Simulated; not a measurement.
Species: HS$_{2}$, SMILES `[S+]S` (charge 1, multiplicity 3).

Give a relaxed geometry from B3LYP-D3(BJ)/def2-TZVP run with an electronic-structure code.

One answer among several that fit: the end point of this relaxation (other conformers can exist; outside a Z-matrix the atoms follow the SMILES, hydrogens last).
Cartesian coordinates (Å) in one orientation:
```xyz
3

S      1.411    -0.246     0.000
S     -0.325     0.690     0.000
H     -1.085    -0.444     0.000
```
